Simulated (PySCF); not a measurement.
## PAsSbSb tetrahedron: computed shieldings and shifts

PAsSbSb tetrahedron, AsPSb2, point group Cs.

Cartesian coordinates in Å; atom numbers follow the order of the lines, from 1:
```xyz
4

P    -1.2544    0.3774   -0.5782
As   -0.3555   -1.0639    1.0412
Sb    0.7325    1.3101    0.7136
Sb    0.9607   -0.7140   -1.2071
```

GIAO calculations in PySCF 2.14.0 with density-fitted response routines on the PBE0-D3(BJ)/def2-SVP structure: isolated species, scalar relativity only through the core potential, equivalent atoms averaged; basis pcSseg-1 (def2-TZVP on Sb).

(1) Give the isotropic shieldings (ppm) with B3LYP, PBE0.

(2) And the chemical shifts, against references computed in the same way?

(3) Which part of the shielding of As2 depends on the functional?

Results:

(1) 
```tsv
atoms	environment	B3LYP	PBE0
As2	arsenic bonded to P, 2 Sb	2272	2355
P1	phosphorus bonded to As, 2 Sb	709.8	748.7
HOMO–LUMO gap (eV)	–	4.61	5.00
```

(2) 
| atoms | nucleus, reference | B3LYP | PBE0 |
| --- | --- | --- | --- |
| As2 | ⁷⁵As, AsH3 | -409 | -445 |
| P1 | ³¹P, H3PO4 | -412.3 | -438.6 |

(3) Diamagnetic: B3LYP 2876, PBE0 2875 ppm; paramagnetic: B3LYP -603, PBE0 -520 ppm. The diamagnetic part, set mainly by inner electrons, hardly moves; the paramagnetic part goes with low-lying magnetically allowed excitations and carries the spread.

Sb is described by an effective core potential, so it has no shielding of its own here; spin–orbit effects on the atoms bonded to it, which can be large, are absent, and the values of these neighbours are rough. Relativistic effects, spin–orbit coupling among them, are left out; they matter for As and for the light atoms bonded to it. Experimental scales use liquid or dissolved standards, which lie at an offset from isolated H3PO4.

Wall-clock times with 4 atoms in the input: B3LYP/pcSseg-1 Sb:def2-TZVP NMR shielding, 28 s; PBE0/pcSseg-1 Sb:def2-TZVP NMR shielding, 34 s. They ran on one thread of Arm Neoverse V2. Each time covers all that its run computed. The hosts were shared, so the times are rough.
